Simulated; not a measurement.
Reaction: BOF (SMILES FB=O) → BOF (parent SMILES O=BF, triplet)
Each species at its own B3LYP-D3(BJ)/def2-TZVP minimum.

Quantity: adiabatic triplet-singlet gap (0 K, harmonic B3LYP-D3(BJ) zero-point energies), in kJ/mol. Radicals and triplets start from unrestricted determinants; spin-orbit coupling is neglected. CBS(X,Y): correlation extrapolated as X^-3, Hartree-Fock from the larger set (Q,5: extrapolated as (X+1)exp(-9√X)). A bracket is a step between two methods taken in the basis named. Functionals run without relativity, which enters their misses. Double hybrids freeze cores in their MP2 part. '+ core + X2C': CCSD(T) terms for core correlation (cc-pwCVTZ) and scalar relativity (cc-pVTZ-DK). The spin of BFO (parent SMILES O=BF, triplet) was assumed, and the state is the lowest solution found for it.

CCSD(T)/CBS(cc-pVQZ,cc-pV5Z) + [CCSDT(Q) - CCSD(T)]/cc-pVTZ + core + X2C gives 424.7 kJ/mol.

Task: What does PBE/def2-TZVPD give here, and how do the other levels compare?

Result: PBE gives 406.5 kJ/mol, 18.2 kJ/mol below it. Differences of the others: r2SCAN/def2-TZVPD -44.0; B3LYP/def2-TZVPD -21.4; PBE0/def2-TZVPD -34.3; wB97M-V/def2-TZVPD -5.3; B2PLYP/def2-TZVPD -7.4; CCSD(T)/CBS(cc-pVQZ,cc-pV5Z) + core + X2C 0.7 kJ/mol. Nearer than PBE: wB97M-V/def2-TZVPD, B2PLYP/def2-TZVPD, CCSD(T)/CBS(cc-pVQZ,cc-pV5Z) + core + X2C.
